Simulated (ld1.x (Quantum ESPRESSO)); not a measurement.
PBE PAW dataset for nickel (Ni), scalar-relativistic all-electron reference.

The input file (ld1.x (Quantum ESPRESSO) 7.5):

```
&input
   title='Ni', zed=28., rel=1, dft='PBE', iswitch=3,
   config='[Ar] 3d8 4s1 4p1',
   nld=3, rlderiv=1.65, eminld=-10.0, emaxld=5.0, deld=0.04
 /
 &inputp
   pseudotype=3, lpaw=.true., tm=.true., lloc=-2, rcloc=1.35,
   nlcc=.true., new_core_ps=.true., rcore=0.70,
   which_augfun='BESSEL', rmatch_augfun=0.90,
   file_pseudopw='Ni.UPF', file_wfcaegen='ae.wfc', file_wfcncgen='nc.wfc', file_beta='beta', file_chi='chi', file_wfcusgen='us.wfc'
 /
6
3S  1  0   2.00   0.00  1.10  1.50  0.0
4S  2  0   1.00   0.00  1.10  1.50  0.0
3P  2  1   6.00   0.00  1.05  1.15  0.0
4P  3  1   1.00   0.00  1.05  1.15  0.0
3D  3  2   8.00   0.00  1.25  1.40  0.0
3D  3  2   0.00  -0.10  1.25  1.40  0.0
 &test
   configts(1)='3s2 3p6 3d8 4s1 4p1'
 /
```

Command:

```bash
ld1.x < Ni.in > Ni.out
```

Resulting log (shortened: banner, matrices, multipoles, cross overlaps and the repeated all-electron block are left out):

```
Program LD1 v.7.5
     --------------------------- All-electron run ----------------------------

     Ni
     scalar relativistic calculation

     atomic number is 28.00
     dft =PBE   lsd =0 sic =0 latt =0  beta=0.20 tr2=1.0E-14
     Exchange-correlation= PBE
                           (   1   4   3   4   0   0   0)
     mesh =1195 r(mesh) =  98.77016 a.u. xmin = -7.00 dx = 0.01250
     1 Ry =  13.60569312 eV, c = 137.03599908

     n l     nl                  e(Ry)          e(Ha)          e(eV)
     1 0     1S 1( 2.00)      -603.7324      -301.8662     -8214.1980
     2 0     2S 1( 2.00)       -72.3017       -36.1509      -983.7153
     2 1     2P 1( 6.00)       -62.2220       -31.1110      -846.5730
     3 0     3S 1( 2.00)        -8.3086        -4.1543      -113.0437
     3 1     3P 1( 6.00)        -5.3932        -2.6966       -73.3782
     3 2     3D 1( 8.00)        -0.7946        -0.3973       -10.8109
     4 0     4S 1( 1.00)        -0.5059        -0.2529        -6.8825
     4 1     4P 1( 1.00)        -0.1554        -0.0777        -2.1150

     final scf error:  9.5E-15 reached in  32 iterations

     Etot =   -3040.739645 Ry,   -1520.369823 Ha,  -41371.370482 eV

     Ekin =    3082.972053 Ry,    1541.486027 Ha,   41945.971663 eV
     Encl =   -7294.444877 Ry,   -3647.222438 Ha,  -99245.978498 eV
     Eh   =    1297.070766 Ry,     648.535383 Ha,   17647.546797 eV
     Exc  =    -126.337587 Ry,     -63.168794 Ha,   -1718.910444 eV

     normalization and overlap integrals

     s(1S/1S) =  1.000000  <r> =   0.0541  <r2> =    0.0039  r(max) =   0.0353
     s(2S/2S) =  1.000000  <r> =   0.2449  <r2> =    0.0708  r(max) =   0.2055
     s(2P/2P) =  1.000000  <r> =   0.2153  <r2> =    0.0569  r(max) =   0.1641
     s(3S/3S) =  1.000000  <r> =   0.7402  <r2> =    0.6330  r(max) =   0.6410
     s(3P/3P) =  1.000000  <r> =   0.7786  <r2> =    0.7161  r(max) =   0.6491
     s(3D/3D) =  1.000000  <r> =   1.0001  <r2> =    1.3460  r(max) =   0.6331
     s(4S/4S) =  1.000000  <r> =   2.7201  <r2> =    8.6261  r(max) =   2.1821
     s(4P/4P) =  1.000000  <r> =   4.0140  <r2> =   19.4228  r(max) =   3.0201

     ------------------------ End of All-electron run ------------------------

     --------------------- Generating PAW atomic setup --------------------

      Generating local potential from pseudized AE potential:
      Matching radius rcloc =   1.3500
      Enforcing V''(0)=0 (lloc=-2)

      Local pseudo, rcloc= 1.340 Estimated cut-off energy=    17.77 Ry

      Computing core charge for nlcc:

       r > 0.71 : true rho core
      Core charge pseudized with two Bessel functions
      Integrated core pseudo-charge :   0.57
      Wfc-us  3S rcutus= 1.519  Estimated cut-off energy=    24.64 Ry
      Wfc-us  4S rcutus= 1.519  Estimated cut-off energy=    50.88 Ry
      Wfc-us  3P rcutus= 1.153  Estimated cut-off energy=    62.26 Ry
      Wfc-us  4P rcutus= 1.153  Estimated cut-off energy=   111.15 Ry
      Wfc-us  3D rcutus= 1.409  Estimated cut-off energy=    58.60 Ry
      Wfc-us  3D rcutus= 1.409  Estimated cut-off energy=    66.67 Ry

     Required augmentation: BESSEL   radius:    0.900000
     Suggested rho cutoff for augmentation: 119.99 Ry

     Estimated PAW energy = -428.307862 Ryd

     ------------------- End of pseudopotential generation -------------------

     Computing logarithmic derivative in   1.64718
     Computing logarithmic derivative in   1.64718
     Computing the partial wave expansion
     R is outside the sphere for l=    0 j= 0.00
     R is outside the sphere for l=    0 j= 0.00
     R is outside the sphere for l=    1 j= 0.00
     R is outside the sphere for l=    1 j= 0.00
     R is outside the sphere for l=    2 j= 0.00
     R is outside the sphere for l=    2 j= 0.00

     ---------------------- Testing the pseudopotential ----------------------

     Ni
     scalar relativistic calculation

     atomic number is 28.00   valence charge is 18.00
     dft = SLA  PW   PBX  PBC   lsd =0 sic =0 latt =0  beta=0.20 tr2=1.0E-14
     mesh =1195 r(mesh) =  98.77016 xmin = -7.00 dx = 0.01250

     n l     nl             e AE (Ry)        e PS (Ry)    De AE-PS (Ry)
     1 0     3S   1( 2.00)       -8.30856       -8.30853       -0.00003
     2 1     3P   1( 6.00)       -5.39320       -5.39317       -0.00003
     3 2     3D   1( 8.00)       -0.79458       -0.79457       -0.00002
     2 0     4S   1( 1.00)       -0.50585       -0.50585       -0.00000
     3 1     4P   1( 1.00)       -0.15545       -0.15544       -0.00001

     eps = 3.5E-15  iter =  6

     Etot =   -3040.739645 Ry,   -1520.369823 Ha,  -41371.370482 eV
     Etotps =  -428.307869 Ry,    -214.153935 Ha,   -5827.425430 eV

     Ekin =     379.891779 Ry,     189.945890 Ha,    5168.690971 eV
     Encl =    -975.751839 Ry,    -487.875919 Ha,  -13275.780083 eV
     Ehrt =     293.889859 Ry,     146.944930 Ha,    3998.575234 eV
     Ecxc =    -126.337669 Ry,     -63.168834 Ha,   -1718.911552 eV
     (Ecc =      -0.976245 Ry,      -0.488123 Ha,     -13.282491 eV)

     ---------------------- End of pseudopotential test ----------------------
```

Generation and configuration tests took about 3.2 s on one core of a shared server CPU.

Transferability test of the new file with ld1.x, input:

```
&input
   title='Ni', zed=28., rel=1, dft='PBE', iswitch=2,
   config='[Ar] 3d8 4s1 4p1'
 /
 &test
   file_pseudo='Ni.UPF', nconf=8,
   configts(1)='3s2 3p6 3d8 4s1 4p1',
   configts(2)='3s2 3p6 3d8 4s2 4p0',
   configts(3)='3s2 3p6 3d8 4s1 4p0',
   configts(4)='3s2 3p6 3d8 4s0 4p0',
   configts(5)='3s2 3p6 3d7 4s0 4p0',
   configts(6)='3s2 3p6 3d7 4s2 4p0',
   configts(7)='3s2 3p6 3d9 4s0 4p0',
   configts(8)='3s2 3p6 3d9 4s1 4p0'
 /
```

```bash
ld1.x < Ni.test.in > Ni.test.out
```

Pseudopotential blocks of its output, shortened (energy terms left out; the distinct warnings before each block abridged to one line each):

```
     ---------------------- Testing the pseudopotential ----------------------

     n l     nl             e AE (Ry)        e PS (Ry)    De AE-PS (Ry)
     1 0     3S   1( 2.00)       -8.30856       -8.30853       -0.00003
     2 1     3P   1( 6.00)       -5.39320       -5.39317       -0.00003
     3 2     3D   1( 8.00)       -0.79458       -0.79457       -0.00002
     2 0     4S   1( 1.00)       -0.50585       -0.50585       -0.00000
     3 1     4P   1( 1.00)       -0.15545       -0.15544       -0.00001

     eps = 3.5E-15  iter =  6

     Etot =   -3040.739645 Ry,   -1520.369823 Ha,  -41371.370482 eV
     Etotps =  -428.307869 Ry,    -214.153935 Ha,   -5827.425430 eV

     ---------------------- End of pseudopotential test ----------------------

          ---------------------- Testing the pseudopotential ----------------------

     n l     nl             e AE (Ry)        e PS (Ry)    De AE-PS (Ry)
     1 0     3S   1( 2.00)       -8.16269       -8.16273        0.00004
     2 1     3P   1( 6.00)       -5.24690       -5.24689       -0.00001
     3 2     3D   1( 8.00)       -0.65222       -0.65225        0.00004
     2 0     4S   1( 2.00)       -0.41473       -0.41471       -0.00001
     3 1     4P   1( 0.00)       -0.09004       -0.09003       -0.00001

     eps = 7.7E-15  iter = 12

     Etot =   -3041.077413 Ry,   -1520.538706 Ha,  -41375.966038 eV
     Etotps =  -428.645670 Ry,    -214.322835 Ha,   -5832.021443 eV
     dEtot_ae =      -0.337767 Ry
     dEtot_ps =      -0.337801 Ry,   Delta E=       0.000034 Ry

     ---------------------- End of pseudopotential test ----------------------

          ---------------------- Testing the pseudopotential ----------------------

     n l     nl             e AE (Ry)        e PS (Ry)    De AE-PS (Ry)
     1 0     3S   1( 2.00)       -8.83216       -8.83216       -0.00000
     2 1     3P   1( 6.00)       -5.91742       -5.91741       -0.00001
     3 2     3D   1( 8.00)       -1.31740       -1.31738       -0.00002
     2 0     4S   1( 1.00)       -0.96899       -0.96899        0.00000
     3 1     4P   1( 0.00)       -0.55731       -0.55730       -0.00001

     eps = 3.1E-15  iter =  8

     Etot =   -3040.392221 Ry,   -1520.196111 Ha,  -41366.643535 eV
     Etotps =  -427.960422 Ry,    -213.980211 Ha,   -5822.698166 eV
     dEtot_ae =       0.347424 Ry
     dEtot_ps =       0.347447 Ry,   Delta E=      -0.000023 Ry

     ---------------------- End of pseudopotential test ----------------------

          BEWARE! Errors in PS-KS equations
     Warning: n=1, l=0 expected 0 nodes, found 1
     Warning: n=2, l=0 expected 1 nodes, found 4
     Warning: n=2, l=1 expected 0 nodes, found 1
     ---------------------- Testing the pseudopotential ----------------------

     n l     nl             e AE (Ry)        e PS (Ry)    De AE-PS (Ry)
     1 0     3S   1( 2.00)       -9.60968       -7.92556       -1.68412  !
     2 1     3P   1( 6.00)       -6.69549       -3.13627       -3.55922  !
     3 2     3D   1( 8.00)       -2.08483       -0.05065       -2.03418  !
     2 0     4S   1( 0.00)       -1.59120       -1.59120        0.00000
     3 1     4P   1( 0.00)       -1.10409       -1.10409        0.00000

     eps = 3.0E-17  iter =160

     Etot =   -3039.116953 Ry,   -1519.558476 Ha,  -41349.292622 eV
     Etotps =  -122.500180 Ry,     -61.250090 Ha,   -1666.699860 eV
     dEtot_ae =       1.622693 Ry
     dEtot_ps =     305.807689 Ry,   Delta E=    -304.184996 Ry

     ---------------------- End of pseudopotential test ----------------------

          BEWARE! Errors in PS-KS equations
     ---------------------- Testing the pseudopotential ----------------------

     n l     nl             e AE (Ry)        e PS (Ry)    De AE-PS (Ry)
     1 0     3S   1( 2.00)      -11.06764      -12.29774        1.23009  !
     2 1     3P   1( 6.00)       -8.13681       -5.32990       -2.80691  !
     3 2     3D   1( 7.00)       -3.45909       -0.25788       -3.20121  !
     2 0     4S   1( 0.00)       -2.46040       -2.46040        0.00000
     3 1     4P   1( 0.00)       -1.87049       -1.87049        0.00000

     eps = 5.0E-15  iter = 26

     Etot =   -3036.363194 Ry,   -1518.181597 Ha,  -41311.825830 eV
     Etotps =  -145.806254 Ry,     -72.903127 Ha,   -1983.795144 eV
     dEtot_ae =       4.376451 Ry
     dEtot_ps =     282.501615 Ry,   Delta E=    -278.125164 Ry

     ---------------------- End of pseudopotential test ----------------------
```

The test run then stopped with an error in new_paw_hamiltonian: “negative rho”.
